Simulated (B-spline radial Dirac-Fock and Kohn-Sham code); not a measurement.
## Cross section and asymmetry of the 5d5/2 subshell of Fm⁴⁺

System: the Fm⁴⁺ ion in the configuration 1s2 2s2 2p6 3s2 3p6 3d10 4s2 4p6 4d10 4f14 5s2 5p6 5d10 5f10 6s2 6p6. The computed 5d5/2 threshold is 194.9 eV; without correlation, outer thresholds are uncertain by 1 to 2 eV. With an open shell the threshold is an average over the terms of the final ion.

The computed values come from an atomic code on a B-spline grid: a relativistic central-field model (Hartree-Slater potential of the initial state, Latter tail, multipole expansion of the photon field, Dirac-Fock thresholds). Interchannel coupling and autoionising resonances are not included, so magnitudes near threshold are approximate.

Q: How do σ and β run from threshold to 400 eV kinetic energy?

A: The cross section has a minimum of 0.16 Mb near 164 eV kinetic energy, a Cooper minimum, where a dipole matrix element changes sign; it needs a radial node in the bound orbital. It is largest at the lowest energy, 0.870 Mb. β ranges from -0.72 (at 163.6 eV) to 1.56.

```csv
kinetic energy (eV),σ (Mb),β
1.5,0.870,0.51
1.9,0.863,0.56
2.3,0.854,0.63
2.9,0.842,0.69
3.7,0.828,0.77
4.6,0.811,0.86
5.7,0.790,0.95
7.2,0.765,1.04
9.0,0.735,1.14
11.2,0.700,1.25
14.0,0.658,1.35
17.5,0.599,1.45
21.9,0.537,1.52
27.4,0.478,1.56
34.2,0.417,1.55
42.8,0.356,1.46
53.5,0.298,1.25
66.9,0.247,0.91
83.7,0.206,0.42
104.7,0.179,-0.12
130.9,0.165,-0.55
163.6,0.161,-0.72
204.6,0.163,-0.64
255.8,0.167,-0.40
319.9,0.167,-0.11
400.0,0.162,0.20
```

Run: 14 s of CPU time on 1 thread of Neoverse-N1 (shared host), peak memory 0.48 GiB.
